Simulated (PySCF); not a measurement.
PySCF input file for C3H4ClFSi, SMILES FC1=C(Cl)C[SiH2]1, PBE/def2-TZVP. Geometry optimised at ωB97X-D3(BJ)/def2-SVP. This is a generated structure with no PubChem entry under its InChIKey; it may be hypothetical.

```python
import numpy as np
from pyscf import gto, scf, dft, lo
from pyscf.data import radii
from pyscf.prop.polarizability import rks as pol

mol = gto.M(
    atom='''
    F     2.09468516    0.04155510    0.00000000
    C     0.81684280    0.39354045    0.00000000
    C    -0.26013061   -0.41579700   -0.00000000
    Cl   -0.29004911   -2.13601330   -0.00000000
    C    -1.49302808    0.46743833    0.00000000
    Si   -0.25768896    1.92895076   -0.00000000
    H    -2.11772536    0.34590214    0.89868922
    H    -2.11772536    0.34590214   -0.89868922
    H    -0.23017005    2.78501231   -1.21726366
    H    -0.23017005    2.78501231    1.21726366
    ''',
    basis='def2-TZVP',
    charge=0,
    spin=0,
    symmetry=True,
    max_memory=1600,
    verbose=4,
)
mf = dft.RKS(mol, xc='pbe').density_fit(auxbasis='def2-universal-jkfit')
mf.grids.level = 3
mf.conv_tol = 1e-10
mf.max_cycle = 100
mf.kernel()
mf.analyze()

# [left out here: the lines that compute and print the populations, bond orders and multipoles]
```

It prints:

```
[...]
MO #179 (A" #64), energy= 3.43997199470149 occ= 0
MO #180 (A' #116), energy= 3.44082152657884 occ= 0
MO #181 (A" #65), energy= 3.53623463451266 occ= 0
MO #182 (A' #117), energy= 3.55590125992249 occ= 0
MO #183 (A' #118), energy= 3.64183857262616 occ= 0
MO #184 (A' #119), energy= 3.68992200311038 occ= 0
MO #185 (A' #120), energy= 3.79565218995041 occ= 0
MO #186 (A" #66), energy= 3.8400479888623 occ= 0
MO #187 (A' #121), energy= 3.87133737473048 occ= 0
MO #188 (A" #67), energy= 3.98710274548274 occ= 0
MO #189 (A' #122), energy= 4.10217688257874 occ= 0
MO #190 (A' #123), energy= 4.15110385921871 occ= 0
MO #191 (A" #68), energy= 4.1600315866618 occ= 0
MO #192 (A' #124), energy= 4.24564885882884 occ= 0
MO #193 (A" #69), energy= 4.25334864925226 occ= 0
MO #194 (A' #125), energy= 4.31683215212143 occ= 0
MO #195 (A' #126), energy= 4.49890173133221 occ= 0
MO #196 (A' #127), energy= 4.71342237993553 occ= 0
MO #197 (A' #128), energy= 4.81983458923993 occ= 0
MO #198 (A' #129), energy= 5.14172341772152 occ= 0
MO #199 (A" #70), energy= 6.05050922180251 occ= 0
MO #200 (A' #130), energy= 6.21519254189558 occ= 0
MO #201 (A' #131), energy= 6.50730497021852 occ= 0
MO #202 (A" #71), energy= 6.71326983111004 occ= 0
MO #203 (A' #132), energy= 6.71540912686521 occ= 0
MO #204 (A" #72), energy= 6.83136912084077 occ= 0
MO #205 (A' #133), energy= 6.85570568180643 occ= 0
MO #206 (A" #73), energy= 7.13483721846178 occ= 0
MO #207 (A' #134), energy= 7.26019215671209 occ= 0
MO #208 (A' #135), energy= 7.3681556934287 occ= 0
MO #209 (A" #74), energy= 8.1569268943936 occ= 0
MO #210 (A' #136), energy= 8.21120708025188 occ= 0
MO #211 (A" #75), energy= 8.59783375561037 occ= 0
MO #212 (A' #137), energy= 8.68892572229653 occ= 0
MO #213 (A' #138), energy= 8.81310486720641 occ= 0
MO #214 (A" #76), energy= 10.5406812430884 occ= 0
MO #215 (A' #139), energy= 10.5863095201076 occ= 0
MO #216 (A' #140), energy= 11.1440589553842 occ= 0
MO #217 (A' #141), energy= 11.3400194447814 occ= 0
MO #218 (A' #142), energy= 21.8315560098634 occ= 0
MO #219 (A' #143), energy= 22.0541501229888 occ= 0
MO #220 (A' #144), energy= 22.615775050692 occ= 0
MO #221 (A' #145), energy= 25.6411196829796 occ= 0
MO #222 (A' #146), energy= 56.7702950700116 occ= 0
 ** Mulliken pop on meta-lowdin orthogonal AOs  **
 ** Mulliken pop  **
pop of  0 F 1s            1.99995
pop of  0 F 2s            1.81959
pop of  0 F 3s            0.00445
pop of  0 F 4s            0.00063
pop of  0 F 5s            0.00002
pop of  0 F 2px           1.56556
pop of  0 F 2py           1.91395
pop of  0 F 2pz           1.89493
pop of  0 F 3px           0.00168
pop of  0 F 3py           0.00350
pop of  0 F 3pz           0.00194
pop of  0 F 4px           0.00015
pop of  0 F 4py           0.00011
pop of  0 F 4pz           0.00012
pop of  0 F 3dxy          0.00176
pop of  0 F 3dyz          0.00011
pop of  0 F 3dz^2         0.00111
pop of  0 F 3dxz          0.00134
pop of  0 F 3dx2-y2       0.00279
pop of  0 F 4dxy          0.00017
pop of  0 F 4dyz          0.00001
pop of  0 F 4dz^2         0.00014
pop of  0 F 4dxz          0.00010
pop of  0 F 4dx2-y2       0.00031
pop of  0 F 4f-3          0.00011
pop of  0 F 4f-2          0.00001
pop of  0 F 4f-1          0.00001
pop of  0 F 4f+0          0.00003
pop of  0 F 4f+1          0.00008
pop of  0 F 4f+2          0.00003
pop of  0 F 4f+3          0.00010
pop of  1 C 1s            1.99986
pop of  1 C 2s            1.01438
pop of  1 C 3s            0.00619
pop of  1 C 4s            0.00137
pop of  1 C 5s            0.00021
pop of  1 C 2px           0.74742
pop of  1 C 2py           1.12878
pop of  1 C 2pz           1.04052
pop of  1 C 3px           0.00943
pop of  1 C 3py           0.00568
pop of  1 C 3pz           0.00199
pop of  1 C 4px           0.00109
pop of  1 C 4py           0.00121
pop of  1 C 4pz           0.00026
pop of  1 C 3dxy          0.00338
pop of  1 C 3dyz          0.00022
pop of  1 C 3dz^2         0.00215
pop of  1 C 3dxz          0.00542
pop of  1 C 3dx2-y2       0.00186
pop of  1 C 4dxy          0.00048
pop of  1 C 4dyz          0.00031
pop of  1 C 4dz^2         0.00043
pop of  1 C 4dxz          0.00027
pop of  1 C 4dx2-y2       0.00060
pop of  1 C 4f-3          0.00064
pop of  1 C 4f-2          0.00009
pop of  1 C 4f-1          0.00042
pop of  1 C 4f+0          0.00056
pop of  1 C 4f+1          0.00088
pop of  1 C 4f+2          0.00018
pop of  1 C 4f+3          0.00062
pop of  2 C 1s            1.99986
pop of  2 C 2s            1.01140
pop of  2 C 3s            0.00448
pop of  2 C 4s            0.00079
pop of  2 C 5s            0.00008
pop of  2 C 2px           1.05187
pop of  2 C 2py           0.87772
pop of  2 C 2pz           1.06251
pop of  2 C 3px           0.00463
pop of  2 C 3py           0.00442
pop of  2 C 3pz           0.00259
pop of  2 C 4px           0.00107
pop of  2 C 4py           0.00124
pop of  2 C 4pz           0.00028
pop of  2 C 3dxy          0.00208
pop of  2 C 3dyz          0.00271
pop of  2 C 3dz^2         0.00272
pop of  2 C 3dxz          0.00074
pop of  2 C 3dx2-y2       0.00191
pop of  2 C 4dxy          0.00031
pop of  2 C 4dyz          0.00006
pop of  2 C 4dz^2         0.00033
pop of  2 C 4dxz          0.00009
pop of  2 C 4dx2-y2       0.00054
pop of  2 C 4f-3          0.00128
pop of  2 C 4f-2          0.00005
pop of  2 C 4f-1          0.00104
pop of  2 C 4f+0          0.00070
pop of  2 C 4f+1          0.00050
pop of  2 C 4f+2          0.00024
pop of  2 C 4f+3          0.00027
pop of  3 Cl 1s           1.99999
pop of  3 Cl 2s           1.99962
pop of  3 Cl 3s           1.85975
pop of  3 Cl 4s           0.00355
pop of  3 Cl 5s           0.00022
pop of  3 Cl 2px          1.99990
pop of  3 Cl 2py          1.99986
pop of  3 Cl 2pz          1.99990
pop of  3 Cl 3px          1.96002
pop of  3 Cl 3py          1.26253
pop of  3 Cl 3pz          1.90471
pop of  3 Cl 4px          0.00282
pop of  3 Cl 4py          0.00540
pop of  3 Cl 4pz          0.00187
pop of  3 Cl 5px          0.00015
pop of  3 Cl 5py          0.00051
pop of  3 Cl 5pz          0.00014
pop of  3 Cl 6px          0.00017
pop of  3 Cl 6py          0.00008
pop of  3 Cl 6pz          0.00007
pop of  3 Cl 3dxy         0.00260
pop of  3 Cl 3dyz         0.00559
pop of  3 Cl 3dz^2        0.00233
pop of  3 Cl 3dxz         0.00012
pop of  3 Cl 3dx2-y2      0.00696
pop of  3 Cl 4dxy         0.00039
pop of  3 Cl 4dyz         0.00010
pop of  3 Cl 4dz^2        0.00002
pop of  3 Cl 4dxz         0.00001
pop of  3 Cl 4dx2-y2      0.00006
pop of  3 Cl 4f-3         0.00040
pop of  3 Cl 4f-2         0.00001
pop of  3 Cl 4f-1         0.00022
pop of  3 Cl 4f+0         0.00009
pop of  3 Cl 4f+1         0.00001
pop of  3 Cl 4f+2         0.00016
pop of  3 Cl 4f+3         0.00021
pop of  4 C 1s            1.99985
pop of  4 C 2s            1.05940
pop of  4 C 3s            0.00184
pop of  4 C 4s            0.00192
pop of  4 C 5s            0.00015
pop of  4 C 2px           1.06223
pop of  4 C 2py           1.14227
pop of  4 C 2pz           1.14383
pop of  4 C 3px           0.00264
pop of  4 C 3py           0.00254
pop of  4 C 3pz           0.00179
pop of  4 C 4px           0.00046
pop of  4 C 4py           0.00066
pop of  4 C 4pz           0.00063
pop of  4 C 3dxy          0.00127
pop of  4 C 3dyz          0.00012
pop of  4 C 3dz^2         0.00190
pop of  4 C 3dxz          0.00124
pop of  4 C 3dx2-y2       0.00069
pop of  4 C 4dxy          0.00021
pop of  4 C 4dyz          0.00014
pop of  4 C 4dz^2         0.00026
pop of  4 C 4dxz          0.00045
pop of  4 C 4dx2-y2       0.00029
pop of  4 C 4f-3          0.00014
pop of  4 C 4f-2          0.00008
pop of  4 C 4f-1          0.00004
pop of  4 C 4f+0          0.00001
pop of  4 C 4f+1          0.00124
pop of  4 C 4f+2          0.00030
pop of  4 C 4f+3          0.00032
pop of  5 Si 1s           1.99998
pop of  5 Si 2s           1.99955
pop of  5 Si 3s           1.07574
pop of  5 Si 4s           0.00392
pop of  5 Si 5s           0.00033
pop of  5 Si 2px          1.99978
pop of  5 Si 2py          1.99978
pop of  5 Si 2pz          1.99979
pop of  5 Si 3px          0.67854
pop of  5 Si 3py          0.73667
pop of  5 Si 3pz          0.86587
pop of  5 Si 4px          0.00608
pop of  5 Si 4py          0.00855
pop of  5 Si 4pz          0.00834
pop of  5 Si 5px          0.00080
pop of  5 Si 5py          0.00092
pop of  5 Si 5pz          0.00063
pop of  5 Si 6px          0.00009
pop of  5 Si 6py          0.00011
pop of  5 Si 6pz          0.00008
pop of  5 Si 3dxy         0.00748
pop of  5 Si 3dyz         0.01114
pop of  5 Si 3dz^2        0.00521
pop of  5 Si 3dxz         0.00323
pop of  5 Si 3dx2-y2      0.00241
pop of  5 Si 4dxy         0.00166
pop of  5 Si 4dyz         0.00384
pop of  5 Si 4dz^2        0.00090
pop of  5 Si 4dxz         0.00019
pop of  5 Si 4dx2-y2      0.00124
pop of  5 Si 4f-3         0.00034
pop of  5 Si 4f-2         0.00003
pop of  5 Si 4f-1         0.00139
pop of  5 Si 4f+0         0.00014
pop of  5 Si 4f+1         0.00007
pop of  5 Si 4f+2         0.00126
pop of  5 Si 4f+3         0.00007
pop of  6 H 1s            0.86143
pop of  6 H 2s            0.00416
pop of  6 H 3s            0.00268
pop of  6 H 2px           0.00022
pop of  6 H 2py           0.00016
pop of  6 H 2pz           0.00039
pop of  7 H 1s            0.86143
pop of  7 H 2s            0.00416
pop of  7 H 3s            0.00268
pop of  7 H 2px           0.00022
pop of  7 H 2py           0.00016
pop of  7 H 2pz           0.00039
pop of  8 H 1s            1.06994
pop of  8 H 2s            0.00371
pop of  8 H 3s            0.00079
pop of  8 H 2px           0.00008
pop of  8 H 2py           0.00104
pop of  8 H 2pz           0.00251
pop of  9 H 1s            1.06994
pop of  9 H 2s            0.00371
pop of  9 H 3s            0.00079
pop of  9 H 2px           0.00008
pop of  9 H 2py           0.00104
pop of  9 H 2pz           0.00251
 [note: PySCF takes these on meta-Lowdin orbitals]
 ** Mulliken atomic charges  **
charge of    0F =     -0.21478
charge of    1C =      0.02311
charge of    2C =     -0.03852
charge of    3Cl =     -0.02053
charge of    4C =     -0.42890
charge of    5Si =      0.57385
charge of    6H =      0.13096
charge of    7H =      0.13096
charge of    8H =     -0.07807
charge of    9H =     -0.07807
Dipole moment(X, Y, Z, Debye): -1.39491,  1.41990,  0.00000
Mulliken charges [-0.1443  0.0607  0.0593 -0.0794 -0.2762  0.1567  0.1242  0.1242 -0.0126
 -0.0126] spin [0. 0. 0. 0. 0. 0. 0. 0. 0. 0.]
lowdin charges [ 0.224  -0.3825 -0.5057  0.4166 -0.3122  0.3273  0.1396  0.1396 -0.0234
 -0.0234] spin [0. 0. 0. 0. 0. 0. 0. 0. 0. 0.]
meta_lowdin charges [-0.2148  0.0231 -0.0385 -0.0205 -0.4289  0.5738  0.131   0.131  -0.0781
 -0.0781] spin [0. 0. 0. 0. 0. 0. 0. 0. 0. 0.]
IAO charges [-0.2242 -0.0098 -0.0718  0.0019 -0.5311  0.7275  0.1597  0.1597 -0.106
 -0.106 ] spin [0. 0. 0. 0. 0. 0. 0. 0. 0. 0.]
bond order F1-C2: Mayer 1.126, Wiberg (Lowdin) 1.822
bond order F1-C3: Mayer -0.007, Wiberg (Lowdin) 0.160
bond order C2-C3: Mayer 1.587, Wiberg (Lowdin) 1.843
bond order C2-Cl4: Mayer 0.069, Wiberg (Lowdin) 0.204
bond order C3-Cl4: Mayer 1.109, Wiberg (Lowdin) 1.758
bond order C2-C5: Mayer 0.012, Wiberg (Lowdin) 0.323
bond order C3-C5: Mayer 0.979, Wiberg (Lowdin) 1.221
bond order Cl4-C5: Mayer 0.008, Wiberg (Lowdin) 0.115
bond order C2-Si6: Mayer 1.087, Wiberg (Lowdin) 1.080
bond order C3-Si6: Mayer 0.081, Wiberg (Lowdin) 0.490
bond order C5-Si6: Mayer 0.969, Wiberg (Lowdin) 1.049
bond order C5-H7: Mayer 0.929, Wiberg (Lowdin) 0.860
bond order C5-H8: Mayer 0.929, Wiberg (Lowdin) 0.860
bond order Si6-H9: Mayer 0.920, Wiberg (Lowdin) 0.926
bond order Si6-H10: Mayer 0.920, Wiberg (Lowdin) 0.926
dipole / D [-1.3949  1.4199  0.    ] traceless quadrupole (Buckingham) / D A [[-0.5722 -0.5127  0.    ]
 [-0.5127  0.3901  0.    ]
 [ 0.      0.      0.1821]]
ESP charges [-0.1236  0.0281  0.0795 -0.0607 -0.5128  0.3683  0.1795  0.1795 -0.0689
 -0.0689]
Isotropic polarizability 75.1049865722
Polarizability anisotropy 43.0103623919
```

The calculation finished and met its thresholds. Polarizabilities are in bohr³. The printed anisotropy uses only the diagonal elements of the tensor in this frame; it leaves out the xy element (3.30 bohr³), so the rotation-invariant anisotropy is slightly larger.

Cost: about 70 core-seconds (a rough figure).
